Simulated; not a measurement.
Values are calculated unless marked as measured or tabulated.
All-electron atom: Ra3+ in [Hg] 6p5.

Level of theory: Dirac Kohn-Sham, LDA (Slater exchange, VWN5 correlation), spin-unpolarised, spherical densities, finite nucleus; open shells fill j = l - 1/2 first; Fermi nuclear charge, rms radius 5.7211 fm (a radial shooting solver on a logarithmic mesh with Libxc functionals).

Energy parts (Ry):
part                        energy
total                  -50048.2864
kinetic                 59866.3217
electron-nucleus      -127804.4135
Hartree                 18745.5822
exchange-correlation     -855.7767

Orbitals (lengths in bohr, moments of r in powers of bohr; r(90%) holds 90 % of the orbital's charge):
orbital  occ.  eigenvalue (Ry)  r(90%)
1s1/2       2        -7632.594  0.0269
2s1/2       2        -1402.982  0.0954
2p1/2       2        -1352.374  0.0829
2p3/2       4        -1126.603  0.0957
3s1/2       2        -349.2798   0.232
3p1/2       2        -326.0063   0.224
3p3/2       4        -274.6259   0.248
3d3/2       4        -236.6159   0.223
3d5/2       6        -225.9503   0.229
4s1/2       2        -86.95354   0.493
4p1/2       2        -76.57371   0.498
4p3/2       4        -63.47368   0.548
4d3/2       4        -46.61756   0.561
4d5/2       6        -44.18298   0.577
4f5/2       6        -22.09383   0.602
4f7/2       8        -21.48839   0.610
5s1/2       2        -19.51356    1.04
5p1/2       2        -15.63370    1.10
5p3/2       4        -12.73644    1.21
5d3/2       4         -7.08470    1.43
5d5/2       6         -6.67282    1.48
6s1/2       2         -4.27959    2.34
6p1/2       2         -3.21404    2.65
6p3/2       3         -2.75073    2.94

The highest occupied level is 6p3/2 at -37.426 eV. The electron density at the nucleus is 4.415e+06 e/bohr^3. For comparison, the ionisation energy in NIST's Atomic Spectra Database is 41 eV (theoretical). In exact Kohn-Sham theory the highest level is minus the ionisation energy, but local and semilocal functionals leave it too shallow, through self-interaction and a potential that decays too fast; potentials with the right tail come closer.

Beside tabulated values, note that spin-unpolarised runs miss the spin-polarisation part of the exchange energy of open shells.

Time and hardware: the calculation behind this took 0.15 s (wall time) on one thread (processor not recorded).
